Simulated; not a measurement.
Reaction (redistribution): `[NH2][InH][CH2][SeH]` + `[OH][AlH][SiH3]` → `[NH2][InH][AlH][OH]` + `[SiH3]C[SeH]`

Computed with an electronic-structure code on PBE0-D4/def2-TZVP structures; ΔE is electronic, products minus reactants. CBS: MP2 limit from def2 TZ/QZ plus the TZ coupled-cluster correction, frozen cores. DFT in def2-TZVPP. HSE06 is defined as in plane-wave codes. Elements past krypton have def2 core potentials. For In, Se outer-core shells are correlated without core-valence functions, which leaves a few kJ/mol of doubt a bond. Scalar relativity is left out up to krypton. Each species was taken in one conformer, which may not be the lowest.

| level | ΔE (kcal/mol) |
| --- | --- |
| r2SCAN-D4 | -12.9 |
| HSE06-D4 | -12.6 |

Q: What does CCSD(T)/CBS give? (Estimate.)

A: The calculation gave: -12.4 kcal/mol. The listed levels differ from it by -0.5, -0.2 kcal/mol.

Largest T1 diagnostic among the species: 0.016.

Leaving LDA and LC-ωPBE aside and taking each functional with its dispersion term where it has one, the values, not all of them listed here, spread over 1.9 kcal/mol, from BHLYP-D4 to PBE-D4. From BLYP to BHLYP (50 % exact exchange), in def2-TZVPP and without D4, ΔE moves by −1.0 kcal/mol.

CCSD(T)/CBS has its own doubt, a few kJ/mol and more with outer-core shells, so smaller differences from it don't rank the levels.

Wall-clock times of runs on species here (8 to 10 atoms): PBE-D4/def2-TZVPP single point (4 runs), 2.3 to 3.3 s each; BHLYP-D4/def2-TZVPP single point (4 runs), 2.5 to 4.2 s each; PBE0-D4/def2-TZVP relaxation (4 runs), 18 to 57 s each; PBE0-D4/def2-TZVP vibrational analysis (4 runs), 72 s to 2.4 min each. They ran on 2 to 4 threads of Arm Neoverse V1 or Intel Xeon Platinum 8488C. The hosts were shared, and the program was a development build.
